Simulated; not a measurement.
Question: The mean radii <r> (bohr) of the occupied orbitals of an atom or ion are listed with their occupations. Calculated with a radial shooting solver on a logarithmic mesh with Libxc functionals: Dirac Kohn-Sham, BLYP, spin-unpolarised, spherical densities, finite nucleus; Fermi nuclear charge, rms radius of each element as measured or else 0.836 A^(1/3) + 0.57 fm.

| orbital | occ. | <r> |
|---|---|---|
| 1s1/2 | 2 | 0.01529 |
| 2s1/2 | 2 | 0.06359 |
| 2p1/2 | 2 | 0.05196 |
| 2p3/2 | 4 | 0.06125 |
| 3s1/2 | 2 | 0.1653 |
| 3p1/2 | 2 | 0.1559 |
| 3p3/2 | 4 | 0.1728 |
| 3d3/2 | 4 | 0.1498 |
| 3d5/2 | 6 | 0.1548 |
| 4s1/2 | 2 | 0.3632 |
| 4p1/2 | 2 | 0.3632 |
| 4p3/2 | 4 | 0.3983 |
| 4d3/2 | 4 | 0.4000 |
| 4d5/2 | 6 | 0.4110 |
| 4f5/2 | 6 | 0.4148 |
| 4f7/2 | 8 | 0.4207 |
| 5s1/2 | 2 | 0.7889 |
| 5p1/2 | 2 | 0.8337 |
| 5p3/2 | 4 | 0.9188 |
| 5d3/2 | 4 | 1.091 |
| 5d5/2 | 6 | 1.125 |
| 6s1/2 | 2 | 1.819 |
| 6p1/2 | 1 | 2.048 |

Name the element and its charge. Open shells, if any, fill j = l - 1/2 first.

Answer: Z = 85, astatine, charge +4: At4+ in [Hg] 6p1. The 1s radius gives Z: for a bare nucleus <r> = (2 gamma + 1)/(2Z) with gamma = sqrt(1 - (Z/c)^2), 0.01511 bohr for Z = 85, and screening makes it slightly larger (0.01529 here). The occupations add up to 81, and the charge is Z minus that.

Run time: the calculation behind this needed 0.15 s (wall time) on one thread (processor not recorded).
